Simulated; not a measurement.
All-electron atom: the berkelium ion Bk+ in [Rn] 5f9 7s1. All-electron calculation, scalar-relativistic Kohn-Sham, BLYP, spin-unpolarised, spherical densities, point nucleus. Program: a radial shooting solver on a logarithmic mesh with Libxc functionals. Some entries of the table are withheld. Estimate them.

orbital,occ.,eigenvalue (eV),r(max) (bohr)
1s,2,-132389.2,0.007334
2s,2,(1),0.04435
2p,6,(2),(3)
3s,2,-6491.605,0.1260
3p,6,-5197.989,0.1303
3d,10,-4174.341,0.1068
4s,2,-1708.252,0.2799
4p,6,(4),0.3021
4d,10,-897.6726,0.3047
4f,14,-496.2984,0.2619
5s,2,-392.1194,0.5735
5p,6,-258.6453,0.6407
5d,10,-127.6635,0.7173
6s,2,-60.8643,1.210
6p,6,-30.1143,1.471
5f,9,-9.8955,(5)
7s,1,-9.3099,3.150
6d,0,-6.5306,2.305
7p,0,-5.1307,4.384

Answer. 
(1) 2s eigenvalue (eV): -25272.03
(2) 2p eigenvalue (eV): -20547.77
(3) 2p r(max) (bohr): 0.03857
(4) 4p eigenvalue (eV): -1287.144
(5) 5f r(max) (bohr): 0.8974

Run time: the run behind this took 0.2 s (wall time) on one thread (processor not recorded).
